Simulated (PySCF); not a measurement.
Telling isomers of C₇H₁₀OSi apart by NMR

Computed data (PySCF 2.14.0 with density-fitted response routines): geometry: GFN2-xTB, PBE0/pcSseg-1 with gauge-including orbitals. No relativistic terms, gas phase, single conformer, fast rotation and ring inversion assumed for equivalent nuclei.

Referencing at the same level of theory: TMS for 1H (31.72 ppm) and 13C (186.93 ppm). Where no couplings were computed, multiplicities follow the n + 1 count of equivalent neighbours, and m marks all less simple cases (inequivalent or close neighbours, rings, F or P nearby). Shifts are as computed. Against solution values, carbons near 30 ppm lie about +3 ppm off and those near 130 ppm about +5 ppm. Of 1309 compounds with measured shifts, 239 miss one by over three times the rms of a fit or turn the order of signals round; such compounds aren't used in these exercises.

(1) Tabulate the signals of `C=C1C=C([SiH2]C)C=CO1`, `C=CO/C=C1/C[SiH2]C1=C`, `CC#C[C@@H]1C[C@]1([SiH3])C=O`, `C=C([SiH2]C)c1ccoc1`, `C=COC1=CC(=C)[SiH2]C1`, `CO[SiH2]c1ccccc1` and their relative energies.

(2) What is the quickest way to tell C=C1C=C([SiH2]C)C=CO1 from C=CO/C=C1/C[SiH2]C1=C?

(3) What is the quickest way to tell C=C1C=C([SiH2]C)C=CO1 from CC#C[C@@H]1C[C@]1([SiH3])C=O?

(4) What is the quickest way to tell CC#C[C@@H]1C[C@]1([SiH3])C=O from CO[SiH2]c1ccccc1?

Results:

(1) 
| SMILES | carbon types | δC | δH | E rel. (kcal/mol) |
| --- | --- | --- | --- | --- |
| C=C1C=C([SiH2]C)C=CO1 | 2×C 3×CH 1×CH2 1×CH3 | 162.7, 154.0, 139.2, 137.5, 109.7, 89.7, -4.7 | 6.69 (d, 1H), 6.29 (s, 1H), 5.20 (d, 1H), 4.39 (br s, 1H), 4.28 (q, 2H), 4.15 (br s, 1H), 0.21 (t, 3H) | 43.5 |
| C=CO/C=C1/C[SiH2]C1=C | 2×C 2×CH 3×CH2 | 158.2, 149.6, 146.8, 136.7, 125.9, 96.4, 12.2 | 6.81 (br s, 1H), 6.60 (m, 1H), 6.41 (s, 1H), 5.91 (br s, 1H), 4.88 (m, 1H), 4.81 (m, 2H), 4.46 (m, 1H), 2.05 (m, 2H) | 80.3 |
| CC#C[C@@H]1C[C@]1([SiH3])C=O | 3×C 2×CH 1×CH2 1×CH3 | 212.8, 84.3, 83.2, 26.6, 22.6, 16.5, 4.6 | 9.48 (s, 1H), 3.79 (s, 3H), 2.01 (s, 3H), 1.99 (m, 1H), 1.54 (m, 1H), 1.26 (m, 1H) | 79.7 |
| C=C([SiH2]C)c1ccoc1 | 2×C 3×CH 1×CH2 1×CH3 | 148.1, 144.9, 142.6, 134.9, 132.3, 117.5, -6.0 | 7.81 (m, 1H), 7.49 (m, 1H), 6.71 (m, 1H), 6.45 (br s, 1H), 5.90 (br s, 1H), 4.64 (q, 2H), 0.26 (t, 3H) | 40.1 |
| C=COC1=CC(=C)[SiH2]C1 | 2×C 2×CH 3×CH2 | 172.0, 154.3, 150.3, 126.9, 117.6, 100.1, 17.8 | 6.88 (m, 1H), 5.99 (br s, 1H), 5.76 (s, 1H), 5.38 (br s, 1H), 5.02 (m, 1H), 4.66 (m, 1H), 4.56 (m, 2H), 1.98 (m, 2H) | 56.6 |
| CO[SiH2]c1ccccc1 | 1×C 5×CH 1×CH3 | 139.3, 137.0, 135.4, 132.9, 54.2 | 7.83 (d, 2H), 7.66 (m, 2H), 7.66 (m, 1H), 5.39 (s, 2H), 4.02 (s, 3H) | 0.0 |

Energies are electronic energies at PBE0/pcSseg-1 on these geometries, without zero-point or thermal terms, each for the one conformer computed, which needn't be the lowest.

(2) Both give the same number of carbon signals, but DEPT or the intensities differ. The first has a methyl carbon bonded to Si (CH3) at -4.7 ppm, the second an allylic sp3 CH2 bonded to Si at 12.2 ppm. Their most deshielded carbons lie at 162.7 and 158.2 ppm.

(3) Both give the same number of carbon signals, but DEPT or the intensities differ. The first has an alkene carbon bearing oxygen (C) at 162.7 ppm, the second a three-membered-ring carbon (C) at 26.6 ppm. Their most deshielded carbons lie at 162.7 and 212.8 ppm. In the proton spectra the most deshielded non-exchanging signals are 6.69 (d, 1H) and 9.48 (s, 1H).

(4) Count the carbon signals: 7 against 5. The first has an aldehyde carbonyl carbon (CH) at 212.8 ppm, the second an aromatic CH at 139.3 ppm. In the proton spectra the most deshielded non-exchanging signals are 9.48 (s, 1H) and 7.83 (d, 2H).

Timing: 6 timed runs behind this (PBE0/pcSseg-1 NMR shielding; inputs of 19 atoms) needed 34 to 94 s of wall time each (median 79 s), on one thread of Arm Neoverse N1 or Arm Neoverse V2. The hosts were shared with other jobs.
